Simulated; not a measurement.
The structure below was handed to an optimiser as a first guess. CH6F2Si2 (intended: SMILES F[SiH](F)C[SiH3]), torsions set: F1-Si2-C4-Si5 = 120 deg, Si2-C4-Si5-H9 = -60 deg.

```xyz
11

F      1.4801     0.4647    -2.3229
Si     0.7465     0.9905    -0.8982
F      0.1551     2.5555    -1.1119
C     -0.6567    -0.1589    -0.4490
Si    -0.3438    -0.9222     1.2270
H      1.7377     0.9897     0.1877
H     -0.7328    -0.9619    -1.2105
H     -1.6065     0.4134    -0.4210
H      0.9139    -1.6826     1.1880
H     -0.2422     0.1387     2.2402
H     -1.4512    -1.8267     1.5706
```
Charge 0, spin multiplicity 1.

The numbers are results of PBE0/def2-TZVP, restricted as run, not measurements.

After 9 energy evaluations the energy has fallen by 34.56 kJ/mol and the intended bonds are there. The end point (Cs): first-order saddle, 43i cm⁻¹. The set torsions now read 122, -60°. The lowest imaginary mode moves mainly H8, H7, H9, H10, H6. The symmetry of the start probably held the run here.
Pushed off the saddle, the structure relaxes by a further 3.74 kJ/mol and now the bonds are those of the previous point (now against before: another conformation, F–Si–C–Si torsions 58/175° against 120/122°). The end point (C1): minimum. The set torsions now read -175, -53°.

Final geometry:
```xyz
11

F      0.7266     1.2413    -2.5298
Si     0.8397     0.8949    -0.9816
F      0.5928     2.2540    -0.1932
C     -0.4385    -0.3399    -0.5098
Si    -0.5350    -0.7626     1.3197
H      2.2266     0.4629    -0.7207
H     -0.2350    -1.2610    -1.0685
H     -1.4183     0.0245    -0.8386
H      0.8084    -1.1566     1.8219
H     -1.0114     0.4103     2.0948
H     -1.4714    -1.8972     1.5296
```

Bonds are judged by distance (1.2 times the sum of covalent radii, 1.32 for bridging hydrogen, 1.5 where pieces are held stiffly; atoms across a flat four-ring of two O, N, S or halogen bridges, and doubly bridged s-block atoms, are not joined).
